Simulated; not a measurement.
Correlation energies from several functionals, in hartree. Species: Rn [Rn]; Ag+ [Kr] 4d10. Method: non-relativistic Kohn-Sham, exchange-only PBE, spin-polarised, spherical densities, point nucleus; computed with a radial shooting solver on a logarithmic mesh with Libxc functionals. Every spin shell is full or empty, so the densities are truly spherical. Functionals are evaluated on that one density, not self-consistently.

| functional | Rn | Ag+ |
|---|---|---|
| PW92 | -8.9884 | -4.4087 |
| VWN5 | -9.0239 | -4.4282 |
| PZ | -8.9988 | -4.4064 |
| Wigner | -4.6446 | -2.4680 |
| Chachiyo | -8.8918 | -4.3495 |
| PBEsol | -5.9489 | -2.7764 |
| PW91 | -5.7026 | -2.6506 |
| r2SCAN | -5.3636 | -2.4614 |
| B95 | -6.6030 | -2.9783 |

Run times: of two timed runs behind this, the shorter took 0.41 s of wall time and the longer 0.59 s, on one thread (processor not recorded).
